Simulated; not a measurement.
Bi LXX, configuration [Ne] 3s2 3p2 (the NIST ground configuration).

Calculated with a radial shooting solver on a logarithmic mesh with Libxc functionals: scalar-relativistic Kohn-Sham, r2SCAN, spin-polarised, spherical densities, finite nucleus; open shells are filled with parallel spins first (spin-orbit coupling, left out, can overturn this in heavy ions); meta-GGA in the generalised Kohn-Sham scheme; Fermi nuclear charge, rms radius 5.5211 fm.

Energy parts (hartree):
| part | energy |
|---|---|
| total | -15602.3688 |
| kinetic | 18333.0520 |
| electron-nucleus | -35031.8069 |
| Hartree | 1276.6298 |
| exchange-correlation | -180.2437 |

Orbitals (lengths in bohr, moments of r in powers of bohr):
| orbital | occ. | eigenvalue (hartree) | <r> | <r^4> |
|---|---|---|---|---|
| 1s up | 1 | -3559.318 | 0.01579 | 3.324e-07 |
| 1s down | 1 | -3558.801 | 0.01579 | 3.323e-07 |
| 2s up | 1 | -815.1972 | 0.06572 | 0.00004508 |
| 2s down | 1 | -814.9669 | 0.06570 | 0.00004496 |
| 2p up | 3 | -729.8988 | 0.05965 | 0.00003697 |
| 2p down | 3 | -729.4617 | 0.05965 | 0.00003690 |
| 3s up | 1 | -329.9103 | 0.1591 | 0.001220 |
| 3s down | 1 | -328.3571 | 0.1592 | 0.001226 |
| 3p up | 2 | -304.8377 | 0.1579 | 0.001256 |
| 3p down | 0 | -303.3132 | 0.1580 | 0.001262 |
| 3d up | 0 | -285.3533 | 0.1399 | 0.0008314 |
| 3d down | 0 | -284.1414 | 0.1397 | 0.0008297 |
| 4s up | 0 | -174.2982 | 0.2965 | 0.01352 |
| 4s down | 0 | -173.0017 | 0.2948 | 0.01328 |

The highest occupied level is 3p up at -8295.1 eV. The density falls to 0.001 e/bohr^3 at r = 0.48 bohr.

Timing: the run behind this took 0.14 s (wall time) on one thread (processor not recorded).
